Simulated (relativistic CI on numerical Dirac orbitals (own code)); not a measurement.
**F⁺ to Ts⁺: a trend down a group**

Computed by Dirac-Coulomb-Breit CI, orbitals from a KLI potential per configuration, a model potential for QED, valence Slater integrals scaled by 0.85 (own radial code, finite nucleus).

Each species is treated in one configuration, given outside its closed core. Radial values are for the open shell of highest l, unscaled and averaged over j; ζ includes the Breit term. Labels give the leading LS character, summed over repeated terms.

| Ion | Configuration | Its lowest level | LS weight (%) | ⟨r⟩ (bohr) | ⟨r²⟩ (bohr²) | ζ (cm⁻¹) | Next level | E (cm⁻¹) |
| --- | --- | --- | --- | --- | --- | --- | --- | --- |
| F⁺ | 2p⁴ | ³P2 | 100 | 0.975 | 1.211 | 311.7 | ³P1 | 336.47 |
| Cl⁺ | 3p⁴ | ³P2 | 100 | 1.716 | 3.467 | 689.5 | ³P1 | 703.71 |
| Br⁺ | 4p⁴ | ³P2 | 97 | 1.978 | 4.522 | 2847 | ³P1 | 3132 |
| I⁺ | 5p⁴ | ³P2 | 91 | 2.347 | 6.275 | 5892 | ³P0 | 6625.7 |
| At⁺ | 6p⁴ | ? | ? | ? | ? | ? | ? | ? |
| Ts⁺ | 7p⁴ | ³P2 | 71 | 2.657 | 8.097 | 51050 | ¹S0 | 9860.4 |

Q: Fill in the row of At⁺.

A: Its lowest level ³P2; LS weight (%) 78; ⟨r⟩ (bohr) 2.489; ⟨r²⟩ (bohr²) 7.036; ζ (cm⁻¹) 18170; Next level ³P0; E (cm⁻¹) 9764.2.

With one configuration, terms of near-neutral atoms and ions can be 10 to 25 % off, and close levels can change places.

ζ grows 164-fold down the group, which carries the coupling from LS towards jj.

Timing: 6 timed runs behind this took 0.06 to 0.25 s of wall time each (median 0.11 s), on one thread (processor not recorded).
